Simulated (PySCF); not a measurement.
PySCF input file for CH4OSZn, SMILES C[O][Zn][SH], ωB97X/def2-TZVP. Geometry optimised at B3LYP-D3(BJ)/def2-SVP. The structure was generated by enumeration; whether it is a known compound was not checked. One conformer was computed; it need not be the lowest.

```python
import numpy as np
from pyscf import gto, scf, dft, lo
from pyscf.data import radii
from pyscf.prop.polarizability import rks as pol

mol = gto.M(
    atom='''
    Zn    0.06855348    0.05250120    0.08421193
    O     1.27452192   -0.77590145   -0.92895949
    C     1.04143165   -1.44879105   -2.13144786
    H     0.62844302   -0.79778632   -2.93100701
    H     1.99748884   -1.85299421   -2.51562875
    H     0.35056896   -2.31266667   -2.02936945
    S    -1.24918182    1.14054136    1.43628199
    H    -1.49096144    0.03970754    2.18949885
    ''',
    basis='def2-TZVP',
    charge=0,
    spin=0,
    max_memory=1600,
    verbose=4,
)
mf = dft.RKS(mol, xc='wb97x').density_fit(auxbasis='def2-universal-jkfit')
mf.grids.level = 3
mf.conv_tol = 1e-10
mf.max_cycle = 100
mf.kernel()
mf.analyze()

# [left out here: the lines that compute and print the populations, bond orders and multipoles]
```

Log of the run:

```
PySCF version 2.14.0

[INPUT] verbose = 4
[INPUT] num. atoms = 8
[INPUT] num. electrons = 64
[INPUT] charge = 0
[INPUT] spin (= nelec alpha-beta = 2S) = 0
[INPUT] symmetry False subgroup None
[INPUT] Mole.unit = angstrom
[INPUT] Symbol           X                Y                Z      unit          X                Y                Z       unit  Magmom
[INPUT]  1 Zn     0.068553480000   0.052501200000   0.084211930000 AA    0.129547302086   0.099212889211   0.159137484121 Bohr   0.0
[INPUT]  2 O      1.274521920000  -0.775901450000  -0.928959490000 AA    2.408497368555  -1.466241240153  -1.755479016916 Bohr   0.0
[INPUT]  3 C      1.041431650000  -1.448791050000  -2.131447860000 AA    1.968020595954  -2.737818296221  -4.027852704190 Bohr   0.0
[INPUT]  4 H      0.628443020000  -0.797786320000  -2.931007010000 AA    1.187585192695  -1.507597650725  -5.538800518080 Bohr   0.0
[INPUT]  5 H      1.997488840000  -1.852994210000  -2.515628750000 AA    3.774706844475  -3.501651567305  -4.753849368582 Bohr   0.0
[INPUT]  6 H      0.350568960000  -2.312666670000  -2.029369450000 AA    0.662479322174  -4.370306623710  -3.834952466059 Bohr   0.0
[INPUT]  7 S     -1.249181820000   1.140541360000   1.436281990000 AA   -2.360611519586   2.155310804139   2.714179598745 Bohr   0.0
[INPUT]  8 H     -1.490961440000   0.039707540000   2.189498850000 AA   -2.817508783887   0.075036375680   4.137553176550 Bohr   0.0

nuclear repulsion = 315.591313634149
number of shells = 67
number of NR pGTOs = 282
number of NR cGTOs = 171
basis = def2-TZVP
ecp = {}


[settings echo left out]
init E= -2293.19012624783
  HOMO = -0.330301064325648  LUMO = -0.0707041786308693  gap/eV = 7.06399
cycle= 1 E= -2293.25408296514  delta_E= -0.064  |g|= 1.12  |ddm|= 2.17
  HOMO = -0.216649715038554  LUMO = 0.0216794318597173  gap/eV = 6.48527
cycle= 2 E= -2293.07840209029  delta_E= 0.176  |g|= 1.83  |ddm|= 1.24
  HOMO = -0.354552099047249  LUMO = 0.023928273547454  gap/eV = 10.29898
cycle= 3 E= -2293.42776538281  delta_E= -0.349  |g|= 0.0863  |ddm|= 0.68
  HOMO = -0.366236339332802  LUMO = 0.028318619072231  gap/eV = 10.73639
cycle= 4 E= -2293.42935405027  delta_E= -0.00159  |g|= 0.0469  |ddm|= 0.0882
  HOMO = -0.362785727989237  LUMO = 0.0310277879162584  gap/eV = 10.71621
cycle= 5 E= -2293.42968664973  delta_E= -0.000333  |g|= 0.019  |ddm|= 0.034
  HOMO = -0.36156376296085  LUMO = 0.030542762157662  gap/eV = 10.66976
cycle= 6 E= -2293.42975691046  delta_E= -7.03e-05  |g|= 0.00621  |ddm|= 0.0152
  HOMO = -0.361962823095066  LUMO = 0.0306890772869874  gap/eV = 10.68460
cycle= 7 E= -2293.4297706068  delta_E= -1.37e-05  |g|= 0.00122  |ddm|= 0.00815
  HOMO = -0.361866073828568  LUMO = 0.0307197039283311  gap/eV = 10.68280
cycle= 8 E= -2293.42977207888  delta_E= -1.47e-06  |g|= 0.000451  |ddm|= 0.00319
  HOMO = -0.361880178065414  LUMO = 0.030689966287742  gap/eV = 10.68238
cycle= 9 E= -2293.42977222886  delta_E= -1.5e-07  |g|= 0.000158  |ddm|= 0.00105
  HOMO = -0.361884413163868  LUMO = 0.0306864756238066  gap/eV = 10.68240
cycle= 10 E= -2293.42977224137  delta_E= -1.25e-08  |g|= 4.34e-05  |ddm|= 0.000281
  HOMO = -0.36188098315603  LUMO = 0.0306857977134525  gap/eV = 10.68229
cycle= 11 E= -2293.42977224252  delta_E= -1.15e-09  |g|= 1.3e-05  |ddm|= 8.88e-05
  HOMO = -0.361883297312277  LUMO = 0.0306846396528493  gap/eV = 10.68232
cycle= 12 E= -2293.42977224264  delta_E= -1.21e-10  |g|= 4.33e-06  |ddm|= 3.48e-05
  HOMO = -0.361882604089215  LUMO = 0.030684758867381  gap/eV = 10.68230
cycle= 13 E= -2293.42977224265  delta_E= -5e-12  |g|= 2.45e-06  |ddm|= 7.42e-06
  HOMO = -0.361882798407898  LUMO = 0.0306848030334185  gap/eV = 10.68231
Extra cycle  E= -2293.42977224264  delta_E= 7.28e-12  |g|= 3.25e-06  |ddm|= 3.84e-06
converged SCF energy = -2293.42977224264
**** SCF Summaries ****
Total Energy =                       -2293.429772242638137
Nuclear Repulsion Energy =             315.591313634149174
One-electron Energy =                -3818.908834926653526
Two-electron Energy =                 1209.887749049866216
Two-electron Coulomb Energy =         1322.286057523284398
DFT Exchange-Correlation Energy =     -112.398308473418211
HOMO-LUMO gap [eV] =                    10.682308541765163
**** MO energy ****
MO #1   energy= -347.13441552675   occ= 2
MO #2   energy= -88.8355546376604  occ= 2
MO #3   energy= -42.2846128067156  occ= 2
MO #4   energy= -37.2652844634221  occ= 2
MO #5   energy= -37.2650693537886  occ= 2
MO #6   energy= -37.2615046838706  occ= 2
MO #7   energy= -19.173491016002   occ= 2
MO #8   energy= -10.2935866195254  occ= 2
MO #9   energy= -8.02432935570413  occ= 2
MO #10  energy= -5.98548353785887  occ= 2
MO #11  energy= -5.98238384579572  occ= 2
MO #12  energy= -5.97784234620601  occ= 2
MO #13  energy= -4.97107652276954  occ= 2
MO #14  energy= -3.36680324024799  occ= 2
MO #15  energy= -3.36636835356641  occ= 2
MO #16  energy= -3.36030829631063  occ= 2
MO #17  energy= -1.10124832525364  occ= 2
MO #18  energy= -0.845436272373654 occ= 2
[...]
MO #161 energy= 6.6427941933489    occ= 0
MO #162 energy= 6.70441797347004   occ= 0
MO #163 energy= 6.85112666863174   occ= 0
MO #164 energy= 7.11047591064774   occ= 0
MO #165 energy= 7.21330332112496   occ= 0
MO #166 energy= 8.95469058239524   occ= 0
MO #167 energy= 9.02369285205668   occ= 0
MO #168 energy= 9.25730939984314   occ= 0
MO #169 energy= 18.6846468655067   occ= 0
MO #170 energy= 22.3745257099179   occ= 0
MO #171 energy= 43.6882957467529   occ= 0
 ** Mulliken pop on meta-lowdin orthogonal AOs  **
 ** Mulliken pop  **
pop of  0 Zn 1s           1.99998
pop of  0 Zn 2s           1.99974
pop of  0 Zn 3s           1.99928
pop of  0 Zn 4s           0.72474
pop of  0 Zn 5s           0.01061
pop of  0 Zn 6s           0.00117
pop of  0 Zn 2px          1.99997
pop of  0 Zn 2py          1.99997
pop of  0 Zn 2pz          1.99997
pop of  0 Zn 3px          1.99993
pop of  0 Zn 3py          1.99993
pop of  0 Zn 3pz          1.99994
pop of  0 Zn 4px          0.02431
pop of  0 Zn 4py          0.02826
pop of  0 Zn 4pz          0.02740
pop of  0 Zn 5px          0.00541
pop of  0 Zn 5py          0.00601
pop of  0 Zn 5pz          0.00844
pop of  0 Zn 6px          0.00030
pop of  0 Zn 6py          0.00044
pop of  0 Zn 6pz          0.00051
pop of  0 Zn 3dxy         1.98031
pop of  0 Zn 3dyz         1.98236
pop of  0 Zn 3dz^2        1.99701
pop of  0 Zn 3dxz         1.97066
pop of  0 Zn 3dx2-y2      1.99555
pop of  0 Zn 4dxy         0.00122
pop of  0 Zn 4dyz         0.00113
pop of  0 Zn 4dz^2        0.00162
pop of  0 Zn 4dxz         0.00119
pop of  0 Zn 4dx2-y2      0.00147
pop of  0 Zn 5dxy         0.00137
pop of  0 Zn 5dyz         0.00143
pop of  0 Zn 5dz^2        0.00207
pop of  0 Zn 5dxz         0.00142
pop of  0 Zn 5dx2-y2      0.00194
pop of  0 Zn 6dxy         0.00058
pop of  0 Zn 6dyz         0.00046
pop of  0 Zn 6dz^2        0.00069
pop of  0 Zn 6dxz         0.00073
pop of  0 Zn 6dx2-y2      0.00057
pop of  0 Zn 4f-3         0.00000
pop of  0 Zn 4f-2         0.00001
pop of  0 Zn 4f-1         0.00000
pop of  0 Zn 4f+0         0.00000
pop of  0 Zn 4f+1         0.00000
pop of  0 Zn 4f+2         0.00000
pop of  0 Zn 4f+3         0.00000
pop of  1 O 1s            1.99996
pop of  1 O 2s            1.71014
pop of  1 O 3s            0.00819
pop of  1 O 4s            0.00053
pop of  1 O 5s            0.00005
pop of  1 O 2px           1.80251
pop of  1 O 2py           1.77357
pop of  1 O 2pz           1.52794
pop of  1 O 3px           0.01026
pop of  1 O 3py           0.01140
pop of  1 O 3pz           0.00622
pop of  1 O 4px           0.00058
pop of  1 O 4py           0.00021
pop of  1 O 4pz           0.00030
pop of  1 O 3dxy          0.00189
pop of  1 O 3dyz          0.00149
pop of  1 O 3dz^2         0.00151
pop of  1 O 3dxz          0.00207
pop of  1 O 3dx2-y2       0.00163
pop of  1 O 4dxy          0.00026
pop of  1 O 4dyz          0.00011
pop of  1 O 4dz^2         0.00013
pop of  1 O 4dxz          0.00027
pop of  1 O 4dx2-y2       0.00023
pop of  1 O 4f-3          0.00002
pop of  1 O 4f-2          0.00014
pop of  1 O 4f-1          0.00029
pop of  1 O 4f+0          0.00013
pop of  1 O 4f+1          0.00006
pop of  1 O 4f+2          0.00012
pop of  1 O 4f+3          0.00001
pop of  2 C 1s            1.99991
pop of  2 C 2s            1.00264
pop of  2 C 3s            0.00386
pop of  2 C 4s            0.00118
pop of  2 C 5s            0.00009
pop of  2 C 2px           1.12825
pop of  2 C 2py           1.04474
pop of  2 C 2pz           0.87986
pop of  2 C 3px           0.00350
pop of  2 C 3py           0.00453
pop of  2 C 3pz           0.00690
pop of  2 C 4px           0.00015
pop of  2 C 4py           0.00028
pop of  2 C 4pz           0.00054
pop of  2 C 3dxy          0.00212
pop of  2 C 3dyz          0.00269
pop of  2 C 3dz^2         0.00301
pop of  2 C 3dxz          0.00285
pop of  2 C 3dx2-y2       0.00107
pop of  2 C 4dxy          0.00022
pop of  2 C 4dyz          0.00006
pop of  2 C 4dz^2         0.00006
pop of  2 C 4dxz          0.00013
pop of  2 C 4dx2-y2       0.00012
pop of  2 C 4f-3          0.00024
pop of  2 C 4f-2          0.00052
pop of  2 C 4f-1          0.00083
pop of  2 C 4f+0          0.00017
pop of  2 C 4f+1          0.00003
pop of  2 C 4f+2          0.00008
pop of  2 C 4f+3          0.00034
pop of  3 H 1s            0.90682
pop of  3 H 2s            0.00381
pop of  3 H 3s            0.00216
pop of  3 H 2px           0.00021
pop of  3 H 2py           0.00052
pop of  3 H 2pz           0.00057
pop of  4 H 1s            0.88802
pop of  4 H 2s            0.00460
pop of  4 H 3s            0.00232
pop of  4 H 2px           0.00085
pop of  4 H 2py           0.00018
pop of  4 H 2pz           0.00015
pop of  5 H 1s            0.90749
pop of  5 H 2s            0.00377
pop of  5 H 3s            0.00215
pop of  5 H 2px           0.00043
pop of  5 H 2py           0.00069
pop of  5 H 2pz           0.00018
pop of  6 S 1s            1.99999
pop of  6 S 2s            1.99972
pop of  6 S 3s            1.78376
pop of  6 S 4s            0.00530
pop of  6 S 5s            0.00018
pop of  6 S 2px           1.99991
pop of  6 S 2py           1.99988
pop of  6 S 2pz           1.99989
pop of  6 S 3px           1.79713
pop of  6 S 3py           1.45477
pop of  6 S 3pz           1.54531
pop of  6 S 4px           0.00371
pop of  6 S 4py           0.00308
pop of  6 S 4pz           0.00493
pop of  6 S 5px           0.00044
pop of  6 S 5py           0.00062
pop of  6 S 5pz           0.00046
pop of  6 S 6px           0.00034
pop of  6 S 6py           0.00017
pop of  6 S 6pz           0.00027
pop of  6 S 3dxy          0.00855
pop of  6 S 3dyz          0.01352
pop of  6 S 3dz^2         0.00221
pop of  6 S 3dxz          0.00522
pop of  6 S 3dx2-y2       0.00904
pop of  6 S 4dxy          0.00087
pop of  6 S 4dyz          0.00089
pop of  6 S 4dz^2         0.00039
pop of  6 S 4dxz          0.00061
pop of  6 S 4dx2-y2       0.00048
pop of  6 S 4f-3          0.00018
pop of  6 S 4f-2          0.00057
pop of  6 S 4f-1          0.00007
pop of  6 S 4f+0          0.00021
pop of  6 S 4f+1          0.00036
pop of  6 S 4f+2          0.00054
pop of  6 S 4f+3          0.00014
pop of  7 H 1s            0.88409
pop of  7 H 2s            0.00720
pop of  7 H 3s            0.00107
pop of  7 H 2px           0.00089
pop of  7 H 2py           0.00298
pop of  7 H 2pz           0.00185
 [note: PySCF takes these on meta-Lowdin orbitals]
 ** Mulliken atomic charges  **
charge of    0Zn =      1.21990
charge of    1O =     -0.86223
charge of    2C =     -0.09097
charge of    3H =      0.08592
charge of    4H =      0.10389
charge of    5H =      0.08529
charge of    6S =     -0.64371
charge of    7H =      0.10191
Dipole moment(X, Y, Z, Debye): -0.74010, -1.00133, -0.40938
Mulliken charges [ 0.5208 -0.4942 -0.1201  0.0907  0.1066  0.0895 -0.3513  0.1581] spin [0. 0. 0. 0. 0. 0. 0. 0.]
lowdin charges [ 0.1943 -0.1665 -0.4031  0.0972  0.1035  0.0969  0.0138  0.0639] spin [0. 0. 0. 0. 0. 0. 0. 0.]
meta_lowdin charges [ 1.2199 -0.8622 -0.091   0.0859  0.1039  0.0853 -0.6437  0.1019] spin [0. 0. 0. 0. 0. 0. 0. 0.]
IAO charges [ 1.3419 -0.9223 -0.1675  0.109   0.1307  0.1083 -0.6939  0.0938] spin [0. 0. 0. 0. 0. 0. 0. 0.]
bond order Zn1-O2: Mayer 0.975, Wiberg (Lowdin) 1.188
bond order Zn1-C3: Mayer 0.024, Wiberg (Lowdin) 0.163
bond order O2-C3: Mayer 0.953, Wiberg (Lowdin) 1.665
bond order C3-H4: Mayer 0.976, Wiberg (Lowdin) 0.940
bond order C3-H5: Mayer 0.974, Wiberg (Lowdin) 0.940
bond order C3-H6: Mayer 0.975, Wiberg (Lowdin) 0.940
bond order Zn1-S7: Mayer 1.162, Wiberg (Lowdin) 1.639
bond order Zn1-H8: Mayer 0.014, Wiberg (Lowdin) 0.110
bond order S7-H8: Mayer 0.943, Wiberg (Lowdin) 1.004
dipole / D [-0.7401 -1.0013 -0.4094] traceless quadrupole (Buckingham) / D A [[-5.036   5.2002  1.5577]
 [ 5.2002  0.7854 -4.2282]
 [ 1.5577 -4.2282  4.2505]]
ESP charges [ 0.7367 -0.5487 -0.0439  0.0553  0.0816  0.0317 -0.4559  0.1434]
Isotropic polarizability 58.0537792491
Polarizability anisotropy 7.82774951707
 [note: this figure uses only the diagonal elements of the tensor, so it depends on the molecule's orientation; the off-diagonal elements are large here (xy -8.74, xz -12.55, yz 11.61 bohr^3) and the true anisotropy is much larger]
```

The calculation finished and met its thresholds.
